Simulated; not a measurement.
Neutral livermorium, 116 electrons, occupied as [Rn] 5f14 6d10 7s1 7p5 (a chosen configuration; the ground configuration is not known).

Method: scalar-relativistic Kohn-Sham, LDA (Slater exchange, Perdew-Wang correlation), spin-polarised, spherical densities, finite nucleus; open shells are filled with parallel spins first (spin-orbit coupling, left out, can overturn this in heavy ions); Fermi nuclear charge, rms radius 6.12 fm (estimated from 0.836 A^(1/3) + 0.57 fm); computed with a radial shooting solver on a logarithmic mesh with Libxc functionals.

Energy parts (eV):
| part | energy |
|---|---|
| total | -1404651.28 |
| kinetic | 1922235.29 |
| electron-nucleus | -3800096.57 |
| Hartree | 492437.90 |
| exchange-correlation | -19227.90 |

Orbitals (lengths in bohr, moments of r in powers of bohr; <r^-3> diverges for s and p1/2; r(90%) holds 90 % of the orbital's charge):
| orbital | occ. | eigenvalue (eV) | <r^2> | r(90%) | <r^-3> |
|---|---|---|---|---|---|
| 1s up | 1 | -211844.3 | 0.0001235 | 0.0176 | - |
| 1s down | 1 | -211844.3 | 0.0001235 | 0.0176 | - |
| 2s up | 1 | -43932.81 | 0.001786 | 0.0611 | - |
| 2s down | 1 | -43932.78 | 0.001786 | 0.0611 | - |
| 2p up | 3 | -32112.18 | 0.001944 | 0.0654 | 138200 |
| 2p down | 3 | -32112.16 | 0.001944 | 0.0654 | 138200 |
| 3s up | 1 | -11888.16 | 0.01173 | 0.149 | - |
| 3s down | 1 | -11888.13 | 0.01173 | 0.149 | - |
| 3p up | 3 | -8751.540 | 0.01457 | 0.168 | 36960 |
| 3p down | 3 | -8751.516 | 0.01457 | 0.168 | 36960 |
| 3d up | 5 | -6988.075 | 0.01255 | 0.160 | 3062 |
| 3d down | 5 | -6988.052 | 0.01255 | 0.160 | 3062 |
| 4s up | 1 | -3466.813 | 0.05231 | 0.308 | - |
| 4s down | 1 | -3466.783 | 0.05231 | 0.308 | - |
| 4p up | 3 | -2453.610 | 0.06807 | 0.353 | 10900 |
| 4p down | 3 | -2453.576 | 0.06807 | 0.353 | 10900 |
| 4d up | 5 | -1784.352 | 0.07359 | 0.372 | 855.6 |
| 4d down | 5 | -1784.317 | 0.07359 | 0.372 | 855.6 |
| 4f up | 7 | -1181.659 | 0.06586 | 0.363 | 200.9 |
| 4f down | 7 | -1181.625 | 0.06586 | 0.363 | 200.9 |
| 5s up | 1 | -941.1373 | 0.1986 | 0.592 | - |
| 5s down | 1 | -941.0859 | 0.1986 | 0.592 | - |
| 5p up | 3 | -599.5420 | 0.2724 | 0.696 | 3218 |
| 5p down | 3 | -599.4830 | 0.2724 | 0.696 | 3218 |
| 5d up | 5 | -352.0192 | 0.3461 | 0.794 | 225.8 |
| 5d down | 5 | -351.9463 | 0.3460 | 0.794 | 225.9 |
| 6s up | 1 | -193.7318 | 0.7863 | 1.18 | - |
| 6s down | 1 | -193.6040 | 0.7859 | 1.18 | - |
| 5f up | 7 | -128.2187 | 0.4732 | 0.955 | 40.67 |
| 5f down | 7 | -128.1279 | 0.4730 | 0.955 | 40.69 |
| 6p up | 3 | -96.9148 | 1.229 | 1.48 | 713.9 |
| 6p down | 3 | -96.6970 | 1.225 | 1.48 | 715.9 |
| 6d up | 5 | -28.7255 | 2.226 | 2.05 | 33.92 |
| 6d down | 5 | -28.2078 | 2.204 | 2.04 | 34.37 |
| 7s up | 1 | -23.5559 | 4.183 | 2.76 | - |
| 7s down | 0 | -22.6472 | 4.184 | 2.77 | - |
| 7p up | 3 | -6.4881 | 9.591 | 4.29 | 73.98 |
| 7p down | 2 | -5.7235 | 10.11 | 4.43 | 69.97 |

The highest occupied level is 7p down at -5.724 eV. The configuration is held as typed, so some empty levels lie below it. The spin density at the nucleus is 4127 e/bohr^3 (1s 11, 2s 4, 3s 1, 4s -0, 5s -0, 6s -8, 7s 4118). The density falls to 0.001 e/bohr^3 at r = 4.93 bohr. Summed over all electrons, <r^2> = 98.79 bohr^2, which gives a Langevin (diamagnetic) susceptibility term of -78.2 x 10^-6 cm^3/mol.

Cost: the run behind this took 0.46 s of wall time on one thread (processor not recorded).
